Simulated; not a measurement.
Q: The nobelium ion No9+ is in [Rn] 5f7. Method: scalar-relativistic Kohn-Sham, LDA (Slater exchange, Perdew-Wang correlation), spin-polarised, spherical densities, finite nucleus; Fermi nuclear charge, rms radius of each element as measured or else 0.836 A^(1/3) + 0.57 fm; computed with a radial shooting solver on a logarithmic mesh with Libxc functionals. Open shells are filled with parallel spins first. One electron is removed from 5f, 6s, 5d, 6p in turn, with full relaxation. Which removal costs least, and what does each cost?

A: 6p 162.78 eV; 5f 171.13 eV; 6s 212.64 eV; 5d 316.25 eV. The 6p electron leaves first.

Cost: 5 timed runs behind this needed 0.23 to 0.24 s of wall time each (median 0.23 s), on one thread (processor not recorded).
